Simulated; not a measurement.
Species: neutral flerovium. Configuration: [Rn] 5f14 6d10 7s1 7p2 7d1 (a chosen configuration; the ground configuration is not known).

Method: non-relativistic Kohn-Sham, PW91, spin-unpolarised, spherical densities, point nucleus; relativity is left out, which matters for an element this heavy; computed with a radial shooting solver on a logarithmic mesh with Libxc functionals.

Energy parts (eV):
part                       energy
total                 -1161906.24
kinetic                1161716.81
electron-nucleus      -2751805.02
Hartree                 445050.43
exchange-correlation    -16868.47

Orbitals (lengths in bohr, moments of r in powers of bohr; r(max) is where P^2 peaks):
| orbital | occ. | eigenvalue (eV) | r(max) | <r^4> |
|---|---|---|---|---|
| 1s | 2 | -156810.7 | 0.008801 | 1.380e-07 |
| 2s | 2 | -28423.31 | 0.04735 | 0.00002087 |
| 2p | 6 | -27692.25 | 0.03655 | 0.00001278 |
| 3s | 2 | -7713.834 | 0.1263 | 0.0006285 |
| 3p | 6 | -7338.798 | 0.1178 | 0.0005338 |
| 3d | 10 | -6637.034 | 0.09105 | 0.0003262 |
| 4s | 2 | -2206.763 | 0.2682 | 0.01044 |
| 4p | 6 | -2020.779 | 0.2635 | 0.01029 |
| 4d | 10 | -1670.665 | 0.2493 | 0.009629 |
| 4f | 14 | -1176.635 | 0.2036 | 0.007597 |
| 5s | 2 | -557.2342 | 0.5222 | 0.1443 |
| 5p | 6 | -474.8567 | 0.5293 | 0.1605 |
| 5d | 10 | -324.5226 | 0.5438 | 0.2053 |
| 5f | 14 | -130.2732 | 0.5721 | 0.3712 |
| 6s | 2 | -100.2805 | 1.040 | 2.631 |
| 6p | 6 | -72.0493 | 1.098 | 3.642 |
| 6d | 10 | -26.8943 | 1.274 | 9.817 |
| 7s | 1 | -11.5747 | 2.436 | 113.2 |
| 7p | 2 | -6.1118 | 2.881 | 271.1 |
| 7d | 1 | -0.6818 | 5.464 | 9666 |

The highest occupied level is 7d at -0.682 eV. Virial ratio -V/T = 2.00016.

Timing: the run behind this took 0.2 s of wall time on one thread (processor not recorded).
